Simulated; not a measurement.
Reactions of `C[S][Al]([F])[F]`.

Program: an electronic-structure code. Geometries: PBE0-D4/def2-TZVP. ΔE: electronic, gas phase. CCSD(T)/CBS is the MP2 limit (def2-TZVPP, def2-QZVPP) plus CCSD(T) − MP2 in def2-TZVPP, frozen cores. This one scheme is used for every species. For Ga outer-core shells are correlated without core-valence functions, which leaves a few kJ/mol of doubt a bond. Scalar relativity is left out up to krypton. Each species was taken in one conformer, which may not be the lowest.

Task: Order these by ΔE at CCSD(T)/CBS, lowest first. (Estimate.)
A. `C[S][Al]([F])[F]` + NH₃ → `[NH2][Al]([F])[F]` + CH₃SH
B. `C[S][Al]([F])[F]` + H₂S → `[F][Al]([F])[SH]` + CH₃SH
C. `C[S][Al]([F])[F]` + `COCN` → `CCOCN` + `[F][Al]([F])[SH]`
D. `C[S][Al]([F])[F]` + `C[Si](C)(C)[Ga]([Cl])[Cl]` → `C[Si](C)(C)[Al]([F])[F]` + `C[S][Ga]([Cl])[Cl]`
E. `C[S][Al]([F])[F]` + HCl → `[F][Al]([F])[Cl]` + CH₃SH

Result: E (-48.7 kJ/mol), C (-34.1 kJ/mol), B (-6.0 kJ/mol), A (+11.9 kJ/mol), D (+47.9 kJ/mol).

Largest T1 diagnostic: 0.012, for `[F][Al]([F])[SH]`.

Wall-clock times of runs on species here: PBE0-D4/def2-TZVP vibrational analysis (11 runs), 1.5 s to 4.4 min each. They ran on 2 to 4 threads of various AMD EPYC, Arm Neoverse and Intel Xeon processors (where recorded), plus one NVIDIA H100 GPU for 2 of the runs. Some shared hosts and GPUs; development build.
